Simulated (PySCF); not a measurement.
**A fit for the ²⁹Si shielding**

GIAO PBE0/pcSseg-1 on GFN2-xTB geometries (PySCF, gas phase, non-relativistic):

```csv
SMILES,IAO charge (e) of Si,σ(Si) (ppm)
CC#C[C@]1(N2CC2)CC[SiH2]1,0.756,375.5
C=C[C@@]1(N2CC2)CC[SiH2]1,0.738,367.9
C1C[C@@H](N2CC2)[SiH2]1,0.647,401.5
NC[C@]1(N2CC2)CC[SiH2]1,0.725,380.6
C#C[C@]1(N2CC2)CC[SiH2]1,0.761,374.1
```

(1) Fit σ(Si) as a line in the IAO charge of Si. How well does it hold?

(2) A further member, `FC(F)[C@@]1(N2CC2)CC[SiH2]1`, has x = 0.728. What does the line predict, and what does the calculation give?

Answers

(1) σ = 566.3 − 256.9 x, with x in e; correlation -0.92, rms deviation 4.5 ppm, largest 8.8 ppm at `C=C[C@@]1(N2CC2)CC[SiH2]1`. A charge says how many electrons sit at the atom, not how easily they circulate, so such a line holds only within like compounds.

(2) The line gives 379.3 ppm; the calculation 378.9 ppm, a difference of -0.4 ppm, within the usual scatter of the fit.

Run times: 6 timed runs behind this (PBE0/pcSseg-1 NMR shielding; inputs of 18 to 23 atoms) took 52 s to 1.7 min of wall time each (median 88 s), on one thread of various Arm Neoverse processors. The hosts were shared with other jobs.
